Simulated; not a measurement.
Reaction (substitution at a C–C bond): `CCOC#N` + `[OH][Ge][SH]` → `C[O][Ge][SH]` + `COC#N`

Program: an electronic-structure code. Geometries: PBE0-D4/def2-TZVP. ΔE: electronic, gas phase. CCSD(T)/CBS adds triple-zeta CCSD(T) − MP2 to the extrapolated MP2 energy (def2 sets, frozen cores). DFT in def2-TZVPP. B3LYP here is the variant with VWN-RPA as its local correlation; programs differ in this. For Ge outer-core shells are correlated without core-valence functions, which leaves a few kJ/mol of doubt a bond. Scalar relativity is left out up to krypton. Each species was taken in one conformer, which may not be the lowest.

```csv
species,B3LYP energy (Eh)
`CCOC#N`,-247.36698
`[OH][Ge][SH]`,-2551.79304
`C[O][Ge][SH]`,-2591.10173
`COC#N`,-208.03151
```

Work out ΔE.

ΔE = (-2591.10173) + (-208.03151) − (-247.36698) − (-2551.79304) = 0.02678 Eh = +70.3 kJ/mol. CCSD(T)/CBS gives +78.2 kJ/mol.

What do rigid-rotor, harmonic-oscillator terms from PBE0-D4/def2-TZVP frequencies (298.15 K, 1 bar) make of the CCSD(T)/CBS value? (An estimate is asked.)

The program gave: ΔZPE = -1.1 kJ/mol, ΔH = +78.5 kJ/mol, ΔS = 7 J/(mol·K), ΔG = +76.5 kJ/mol.

Largest T1 diagnostic among the species: 0.015.

From BLYP to BHLYP (50 % exact exchange), in def2-TZVPP and without D4, ΔE moves by +6.9 kJ/mol. Leaving LDA and LC-ωPBE aside and taking each functional with its dispersion term where it has one, the values, not all of them listed here, spread over 16.1 kJ/mol, from BLYP-D4 to PBE-QIDH. At CCSD(T), def2-SVP lies −13.0 kJ/mol from the extrapolated value and def2-TZVPP −2.8 kJ/mol.

Wall times of runs on species here (5 to 10 atoms): LC-wPBE/def2-TZVPP single point (2 runs), 0.9 to 1.2 s each on 2 threads; PBE0-D4/def2-TZVPP single point (4 runs), 0.9 to 2.6 s each on 2 to 4 threads; PBE0-D4/def2-TZVP relaxation (4 runs), 9 to 29 s each on 2 to 4 threads; PBE0-D4/def2-TZVP vibrational analysis (4 runs), 31 to 92 s each on 2 to 4 threads. They ran on various AMD EPYC, Arm Neoverse and Intel Xeon processors (where recorded). Some hosts were shared, and the program was a development build.
